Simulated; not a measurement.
Species: Md+. Configuration: [Rn] 5f13 7s1 (the NIST ground configuration). All-electron calculation, scalar-relativistic Kohn-Sham, MS2 meta-GGA, spin-polarised, spherical densities, finite nucleus; open shells are filled with parallel spins first (spin-orbit coupling, left out, can overturn this in heavy ions); meta-GGA in the generalised Kohn-Sham scheme; Fermi nuclear charge, rms radius 5.89 fm (estimated from 0.836 A^(1/3) + 0.57 fm). Program: a radial shooting solver on a logarithmic mesh with Libxc functionals.

Unscreened Slater integrals over Kohn-Sham orbitals (eV). They are taken over the spin-up orbitals.

\begin{tabular}{lr}
integral & value \\ \hline
F0(7s,7s) & 7.1522 \\
F0(7s,5f) & 9.0782 \\
G3(7s,5f) & 0.48171 \\
F0(7s,6p) & 8.7738 \\
G1(7s,6p) & 0.95266 \\
F0(7s,6s) & 8.9928 \\
G0(7s,6s) & 0.32756 \\
F0(5f,5f) & 23.071 \\
F2(5f,5f) & 11.274 \\
F4(5f,5f) & 7.3210 \\
F6(5f,5f) & 5.3639 \\
F0(5f,6p) & 17.679 \\
F2(5f,6p) & 7.5208 \\
G2(5f,6p) & 4.8229 \\
G4(5f,6p) & 3.5383 \\
F0(5f,6s) & 20.980 \\
G3(5f,6s) & 6.3671 \\
F0(6p,6p) & 15.470 \\
F2(6p,6p) & 8.4111 \\
F0(6p,6s) & 17.170 \\
G1(6p,6s) & 10.301 \\
F0(6s,6s) & 19.865 \\
\end{tabular}

Derived for the open shells (J is the average intra-shell exchange parameter used in DFT+U). 5f: F4/F2 = 0.649, F6/F2 = 0.476, J = (286 F2 + 195 F4 + 250 F6)/6435 = 0.9313 eV.

Time and hardware: the run behind this took 0.41 s on one thread (processor not recorded).
